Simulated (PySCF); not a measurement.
## What settings do to a single point of Cs2Br2

The sound run of Cs2Br2 (singlet) uses PySCF 2.14.0, RKS PBE0, Cs def2-SVP with ECP46, Br def2-SVP; non-relativistic Hamiltonian with scalar-relativistic core potentials where named; density fitting; no spin-orbit coupling, grid (50, 194), threshold 1e-8 Eh and 55 cycles, at the relaxed geometry:

```xyz
4

Cs    0.0000    0.0000    2.3580
Cs    0.0000    0.0000   -2.3580
Br    2.3786    0.0000    0.0000
Br   -2.3786    0.0000    0.0000
```

There Cs1 has a Mulliken charge of 0.61 e and the dipole about the centre of mass is 0.00 D. Each run below changes one thing and starts from free metal ions and neutral atoms unless it says otherwise; with 55 cycles, smearing, a level shift and second-order steps follow where DIIS fails, and their cycles count. Energy shifts count from the sound run.

| change | outcome | cycles | energy shift (eV) | largest force component (eV/Å) | charge on Cs1 (e) | dipole about the centre of mass (D) |
| --- | --- | --- | --- | --- | --- | --- |
| grid (40, 110) | converged | 9 | 0.0051 | 0.26 | 0.61 | 0.00 |
| threshold 1e-05 | converged | 6 | 0.0000 | 0.00 | 0.61 | 0.00 |
| cycle limit 8 | not converged | 8 | – | – | – | – |

Question: How does the run with this change end: start from a density of up to 30 smeared cycles (not counted)?

Answer: outcome converged, cycles 7, energy shift (eV) 0.0000, largest force component (eV/Å) 0.00, charge on Cs1 (e) 0.61, dipole about the centre of mass (D) 0.00.

Forces carry noise of the integration grid, about 0.01 to 0.03 eV/Å.

Run times: 6 timed runs behind this (inputs of 4 atoms; 1 unconverged or failed) lasted 1.5 s to 2.2 min of wall time each (median 4.7 s), on 2 threads of Arm Neoverse V1. The hosts were shared with other jobs.
